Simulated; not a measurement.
input.yaml

```yaml
crystal:
  periodic: [false, false, false]
  atoms:
    - { symbol: Ge, position_ang: [0.0, 0.0, 0.0] }
    - { symbol: Cl, position_ang: [0.0, 0.0, 2.57] }
    - { symbol: H, position_ang: [1.4616, 0.0, -0.5162] }
    - { symbol: H, position_ang: [-0.73, 1.2648, -0.5162] }
    - { symbol: H, position_ang: [-0.73, -1.2648, -0.5162] }
    - { symbol: O, position_ang: [-1.9644, 0.0, 0.6527] }
    - { symbol: Si, position_ang: [-3.2043, -0.9102, -0.023] }
    - { symbol: H, position_ang: [-2.7034, -2.2382, -0.3652] }
    - { symbol: H, position_ang: [-4.2964, -1.0354, 0.9379] }
    - { symbol: H, position_ang: [-3.6923, -0.249, -1.2298] }
    - { symbol: H, position_ang: [-1.4056, 0.0, 1.8227] }
basis:
  gaussian: { orbitals: def2-SVP }
hamiltonian:
  xc: b3lyp
  dispersion: d4
relax:
  f_tol: 0.15
  max_steps: 25
  restrain:
    - { distance: [0, 5], at: 2.97, k: 30.0 }
    - { distance: [10, 1], at: 2.57, k: 30.0 }
    - { distance: [0, 1], at: 2.22, k: 30.0 }
    - { distance: [10, 5], at: 1.01, k: 30.0 }
output:
  orbitals: {}
```

Command:

```bash
$ dft run input.yaml --threads 4 --pin off --max-ram 5120MiB --backend cpu --events-out ev --progress --plain --runs-dir out
```

Hardware: 4 threads of Arm Neoverse V2, on a shared host.

Task: Roughly how long does this run take, and how much memory?

Result: 18 s, with a peak of 0.3 GiB, for 8 ionic steps.
